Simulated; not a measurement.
Species: Cl3+. Configuration: [Ne] 3s2 3p2. Method: Dirac Kohn-Sham, PBEsol, spin-unpolarised, spherical densities, finite nucleus; open shells fill j = l - 1/2 first; Fermi nuclear charge, rms radius 3.3654 fm; computed with a radial shooting solver on a logarithmic mesh with Libxc functionals.

Normalised radial functions P(r) = r R(r) (large component), r in bohr:

r,2s1/2
0.006127,0.2148
0.007851,0.2666
0.009981,0.3258
0.01279,0.3964
0.01626,0.4724
0.02083,0.5556
0.02649,0.6340
0.03367,0.6997
0.04315,0.7377
0.05485,0.7239
0.07029,0.6309
0.08936,0.4402
0.1145,0.1250
0.1456,-0.2840
0.1865,-0.7648
0.2371,-1.1990
0.3015,-1.4938
0.3863,-1.5583
0.4911,-1.3678
0.6293,-0.9879
0.8,-0.5841
1.025,-0.2629
1.303,-0.0899
1.67,-0.0201
2.123,-0.0029
2.699,-0.0002
3.459,0.0000
4.397,0.0000
5.634,0.0000

2s1/2: eigenvalue -296.95 eV, 1 radial node at r = 0.124 bohr, <r> = 0.444 bohr, 90 % of the charge inside 0.694 bohr.

Cost: the run behind this took 0.08 s of wall time on one thread (processor not recorded).
